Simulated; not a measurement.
Reaction (formal exchange of groups at a C–C bond): `OC(O)(F)CF` + `B/C=C/B` → `B/C=C(/B)CF` + `OC(O)F`

Gas-phase electronic energies from the program, PBE0-D4/def2-TZVP geometries. CBS: MP2 limit from def2 TZ/QZ plus the TZ coupled-cluster correction, frozen cores. Double bonds are as drawn, so ΔE can hold a change between cis and trans. Functionals use def2-TZVPP. Each species was taken in one conformer, which may not be the lowest. Close contacts that the SMILES don't draw, and that count in the energies: F···B 1.81 Å in `B/C=C(/B)CF`.

CCSD(T)/CBS gives -0.07 eV.

**Question.** Another level gave -0.13 eV. Which?
A. CCSD/def2-TZVPP
B. MP2/def2-TZVPP
C. HF/def2-TZVPP
D. r2SCAN-D4/def2-TZVPP

**Answer.** B. MP2/def2-TZVPP -0.13, r2SCAN-D4 -0.20, CCSD/def2-TZVPP -0.05, HF/def2-TZVPP 0.21 eV.

Largest T1 diagnostic among the species: 0.013.

From PBE to PBE0 (25 % exact exchange), in def2-TZVPP and without D4, ΔE moves by +0.07 eV. The D4 term adds −0.04 eV with B3LYP and −0.02 eV with PBE0; it sums over pairs of atoms, weighted by their polarisabilities, and B3LYP, whose exchange is more repulsive, gets the larger term.

B3LYP here is the variant with VWN-RPA as its local correlation; programs differ in this.

CCSD(T)/CBS has its own doubt, a few kJ/mol and more with outer-core shells, so smaller differences from it don't rank the levels.

Wall-clock times of runs on species here (7 to 13 atoms): PBE0-D4/def2-TZVPP single point (4 runs), 0.95 to 3.7 s each; PBE0-D4/def2-TZVP vibrational analysis (3 runs), 60 s to 2.2 min each. They ran on 2 to 4 threads of AMD EPYC 9R45 or Arm Neoverse V1 (where recorded). Some hosts were shared, and the program was a development build.
